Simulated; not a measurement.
InCl2(CCH) (C₂HCl₂In). Charge 0, multiplicity 1. Geometry r2SCAN-D4/def2-SVP.

Cartesian coordinates in Å:
```
In -0.499 1.090 -0.026
Cl -1.495 2.059 1.847
Cl -0.551 2.420 -1.940
C 0.359 -0.790 0.011
C 0.869 -1.900 0.042
H 1.317 -2.879 0.065
```

In the def2 sets In takes a core potential; there is no spin–orbit coupling.

**Question.** Estimate the orbital energies around the gap (eV) with LDA (SPW92)/def2-TZVP, PBE-D4/def2-SVP, revPBE-D4/def2-TZVP, BLYP-D4/def2-TZVP, ωB97M-V/def2-TZVP.

**Answer.** 
| orbital | LDA (SPW92)/def2-TZVP | PBE-D4/def2-SVP | revPBE-D4/def2-TZVP | BLYP-D4/def2-TZVP | ωB97M-V/def2-TZVP |
| --- | --- | --- | --- | --- | --- |
| HOMO−13 | -20.28 | -20.21 | -20.17 | -20.06 | -25.64 |
| HOMO−12 | -19.54 | -19.34 | -19.42 | -19.30 | -24.75 |
| HOMO−11 | -19.14 | -18.95 | -19.01 | -18.91 | -24.31 |
| HOMO−10 | -18.79 | -18.47 | -18.77 | -18.59 | -24.01 |
| HOMO−9 | -13.92 | -13.70 | -13.86 | -13.75 | -18.24 |
| HOMO−8 | -12.04 | -11.68 | -11.67 | -11.62 | -15.74 |
| HOMO−7 | -9.74 | -9.42 | -9.46 | -9.36 | -13.21 |
| HOMO−6 | -9.26 | -8.91 | -8.97 | -8.84 | -12.56 |
| HOMO−5 | -8.39 | -8.02 | -8.12 | -8.03 | -11.94 |
| HOMO−4 | -7.98 | -7.57 | -7.75 | -7.63 | -11.49 |
| HOMO−3 | -7.94 | -7.57 | -7.71 | -7.60 | -11.48 |
| HOMO−2 | -7.87 | -7.51 | -7.61 | -7.50 | -11.33 |
| HOMO−1 | -7.85 | -7.50 | -7.58 | -7.46 | -11.15 |
| HOMO | -7.78 | -7.40 | -7.49 | -7.38 | -11.06 |
| LUMO | -3.35 | -2.84 | -2.92 | -3.00 | -0.44 |
| LUMO+1 | -3.18 | -2.73 | -2.74 | -2.80 | -0.15 |
| LUMO+2 | -1.73 | -1.28 | -1.33 | -1.31 | 1.25 |
| LUMO+3 | -0.41 | 0.14 | -0.08 | -0.06 | 2.01 |
| LUMO+4 | 0.53 | 1.30 | 0.66 | 0.66 | 2.02 |
| LUMO+5 | 0.60 | 1.44 | 0.72 | 0.72 | 2.38 |

Time and hardware: 5 timed runs behind this (inputs of 6 atoms) took 0.75 to 7 s of wall time each (median 1.6 s), on 4 threads of Arm Neoverse V2. Of these: PBE-D4/def2-SVP single point, 0.75 s; BLYP-D4/def2-TZVP single point, 1.6 s; revPBE-D4/def2-TZVP single point, 2 s; wB97M-V/def2-TZVP single point, 7 s. Launch command: `dft run in.yaml --threads 4 --pin off --events-out ev --progress --plain --max-ram 3916MiB`. Each time covers all that its run computed. The hosts were shared with other jobs. The program was a development build.
